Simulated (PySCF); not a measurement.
**Exercise with solution: oscillator strength and radiative lifetime**

Ga(H)(OH)2(PH3) (GaH6O2P), SMILES P.[OH][GaH][OH] (of its parts, which are bonded in the computed structure), neutral, multiplicity 1.

Coordinates come from a PBE-D3(BJ)/def2-SVP optimisation. The structure was generated by enumeration; whether it is a known compound was not checked. The values are those of a single conformer.

TDA-PBE/def2-SVPD (PySCF) puts the first singlet state with f over 0.02 at 5.99 eV (vertical), with the transition dipole (-0.224, -0.937, -0.051) in atomic units.

Problem. Find the oscillator strength, the wavelength and the radiative lifetime that this transition would have in vacuum if emission retraced absorption.

Solution. 
|μ|² = 0.9307 au, so |μ| = 2.45 D. ΔE = 5.99/27.211 = 0.2201 hartree. f = (2/3) ΔE |μ|² = 0.137 (the program prints 0.137).
λ = 1239.84/5.99 = 207 nm; ν = 48313 cm⁻¹.
Einstein's coefficient A = 0.6670 ν² f s⁻¹ (ν in cm⁻¹) = 2.1e8 s⁻¹, so τ = 1/A = 4.7 ns. This state is S6; the lower singlets have f = 0.015, 0.013, 0.014, 0.001, 0.011. The figure is the radiative limit of this one transition; relaxation, internal conversion, crossing to triplets and a medium change what is measured.
